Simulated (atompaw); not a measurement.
**What the settings do to the PAW (atompaw) potential of Am (Z = 95)**

Base potential:

atompaw 4.2.0.5 input, output lines left out:

```
Am 95
GGA-PBE scalarrelativistic loggrid 2001 logderivrange -10 5 376
7 7 6 5 0 0
7 1 0
6 2 0
5 3 7
0 0 0
c
c
c
c
c
v
v
c
c
c
c
v
v
c
c
v
v
c
v
3
3.00 2.90 2.25 2.65
n
n
n
y
3.15
n
custom polynom vanderbiltortho sinc
4 0 vpsmatchnc
2.25
3.00
2.15
3.00
1.40
3.00
1.75
3.00
```

All-electron outer shells of the reference configuration (PBE, scalar-relativistic, ld1.x):

```json
{"shell": "5s", "level (eV)": "-353.17", "outermost node (bohr)": "0.35", "outermost maximum (bohr)": "0.60"}
{"shell": "5p", "level (eV)": "-232.76", "outermost node (bohr)": "0.39", "outermost maximum (bohr)": "0.67"}
{"shell": "5d", "level (eV)": "-111.16", "outermost node (bohr)": "0.41", "outermost maximum (bohr)": "0.75"}
{"shell": "6s", "level (eV)": "-50.82", "outermost node (bohr)": "0.73", "outermost maximum (bohr)": "1.26"}
{"shell": "6p", "level (eV)": "-22.86", "outermost node (bohr)": "0.83", "outermost maximum (bohr)": "1.52"}
{"shell": "7s", "level (eV)": "-3.88", "outermost node (bohr)": "1.66", "outermost maximum (bohr)": "3.43"}
{"shell": "5f", "level (eV)": "-2.53", "outermost node (bohr)": "0.41", "outermost maximum (bohr)": "0.96"}
{"shell": "6d", "level (eV)": "-1.18", "outermost node (bohr)": "1.01", "outermost maximum (bohr)": "2.45"}
{"shell": "7p", "level (eV)": "-0.94", "outermost node (bohr)": "2.15", "outermost maximum (bohr)": "5.12"}
```

Cutoffs, loose and tight: the cutoffs (Ry, on a coarse ladder) from which the occupation-weighted sum of valence levels, in a spherical-Bessel basis at the reference potential, stays within 10 and 1 mRy of its value at 400 Ry. They see the waves, projectors and local potential, not the compensation charge or the core. A dash means not determined.

A true bound ghost makes a file unfit for plane-wave use even where its test errors are small: the radial tests pick states by their node count and pass the ghost by.

| change | outcome | cutoff, loose | cutoff, tight | bound ghosts |
| --- | --- | --- | --- | --- |
| base | generated | 90 Ry | 160 Ry | s |
| augmentation sinc compensation charge, radius 2.90 bohr; PAW radius 3.00 bohr; waves and projectors: custom rrkj gramschmidtortho | failed: atompaw: The overlap operator has at least one negative eigenvalue! | – | – | – |
| core correction smooth core density matched at 2.48 bohr | generated | 90 Ry | 160 Ry | s |
| wave 6s (bound): rc 2.25 bohr becomes 6s (bound): rc 2.02 bohr | generated | 90 Ry | 160 Ry | s |
| wave 7p (bound): rc 3.00 bohr becomes 7p (bound): rc 2.86 bohr | generated | 90 Ry | 160 Ry | s |
| augmentation sinc compensation charge, radius 2.90 bohr; PAW radius 3.00 bohr; waves and projectors: custom rrkj vanderbiltortho | failed: atompaw: The overlap operator has at least one negative eigenvalue! | – | – | – |
| augmentation sinc compensation charge, radius 1.44 bohr; PAW radius 3.00 bohr; waves and projectors: custom polynom vanderbiltortho | generated | 90 Ry | 160 Ry | s |
| reference 5d10 5f7 6s2 6p6 6d0.5 7s1.5 7p0 | generated | 90 Ry | 160 Ry | s |
| wave 5f channel at 3.15 Ry: rc 3.00 bohr becomes 5f channel at 0.82 Ry: rc 3.00 bohr | generated | 90 Ry | 160 Ry | s |

Question: What comes out with this change to the base: local potential vpsmatchnc scheme with l = 4 at 0 Ry, radius 1.82 bohr?

Answer: outcome: generated; cutoff, loose: 90 Ry; cutoff, tight: 160 Ry; bound ghosts: s, p.

Question: What comes out with this change to the base: core [Rn], valence charge 9; reference 5f7 6d0 7s2 7p0; waves now 7s (bound): rc 3.00 bohr; 7s channel at 1.6 Ry: rc 3.00 bohr; 7p (bound): rc 3.00 bohr; 7p channel at 1.25 Ry: rc 3.00 bohr; 6d (bound): rc 3.00 bohr; 6d channel at 1.25 Ry: rc 3.00 bohr; 5f (bound): rc 1.85 bohr; 5f channel at 2.4 Ry: rc 3.00 bohr; local potential vpsmatchnc scheme with l = 4 at 0 Ry, radius 3.00 bohr; core correction smooth core density matched at 1.75 bohr; augmentation sinc compensation charge, radius 2.60 bohr; PAW radius 3.00 bohr; waves and projectors: custom polynom vanderbiltortho?

Answer: outcome: generated; cutoff, loose: 55 Ry; cutoff, tight: 90 Ry; bound ghosts: s, p.

Question: What comes out with this change to the base: local potential bessel scheme, radius 2.25 bohr?

Answer: outcome: generated; cutoff, loose: 90 Ry; cutoff, tight: 160 Ry; bound ghosts: none.

Time and hardware: 12 timed runs behind this (2 unconverged or failed) lasted 25 to 33 s of wall time each (median 26 s), on one thread (processor not recorded).
